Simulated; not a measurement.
Results of a calculation; reference values are marked as such.
All-electron atom: the iridium ion Ir3+ in [Xe] 4f14 5d4 5f2 (not the ground configuration). Level of theory: scalar-relativistic Kohn-Sham, exchange-only LDA, spin-polarised, spherical densities, finite nucleus; open shells are filled with parallel spins first (spin-orbit coupling, left out, can overturn this in heavy ions); Fermi nuclear charge, rms radius 5.4032 fm (a radial shooting solver on a logarithmic mesh with Libxc functionals).

Local quantities along the radius. ELF = 1/(1 + alpha^2) is the electron localisation function; alpha = (tau - tau_W)/tau_unif compares the Pauli kinetic energy density with that of the uniform gas (summed over spins). tau is taken from the large components.

r (bohr),ELF,alpha
0.001405,0.999,0.02528
0.00192,0.999,0.02870
0.002623,0.999,0.03437
0.003555,0.998,0.04376
0.004856,0.996,0.06115
0.006581,0.991,0.09433
0.008991,0.972,0.1685
0.01219,0.895,0.3417
0.01665,0.633,0.7612
0.02274,0.355,1.349
0.03082,0.401,1.221
0.04211,0.665,0.7103
0.05707,0.731,0.6065
0.07796,0.475,1.051
0.1057,0.375,1.291
0.1444,0.675,0.6935
0.1972,0.614,0.7926
0.2673,0.274,1.627
0.3651,0.630,0.7659
0.4948,0.676,0.6930
0.676,0.372,1.299
0.9162,0.464,1.075
1.252,0.646,0.7408
1.71,0.385,1.265
2.318,0.098,3.031
3.166,0.049,4.409
4.291,0.033,5.411
5.862,0.007,11.56
7.945,0.000,53.20

On this mesh the ELF has minima near r = 0.026, 0.091, 0.27, 0.79 bohr, which separate the shells, and maxima near 0.049 (0.73), 0.17 (0.72), 0.43 (0.71), 1.3 (0.65).

Self-consistent cycle (total energy in hartree, residual of the potential): 1: -17772.25649, 2e+01; 2: -17796.98236, 9e+00; 3: -17802.11724, 9e-01; 4: -17801.97853, 1e+00; 5: -17802.07687, 1e-01; 6: -17802.08189, 7e-02; 7: -17802.08250, 5e-03; 8: -17802.08254, 6e-04; 9: -17802.08254, 8e-05; 10: -17802.08254, 3e-05; 11: -17802.08254, 1e-05; 12: -17802.08254, 7e-07; 13: -17802.08254, 2e-08; 14: -17802.08254, 7e-09.

Cost: the run behind this took 0.38 s of wall time on one thread of Arm Neoverse N1. The host was shared, so the time is rough.
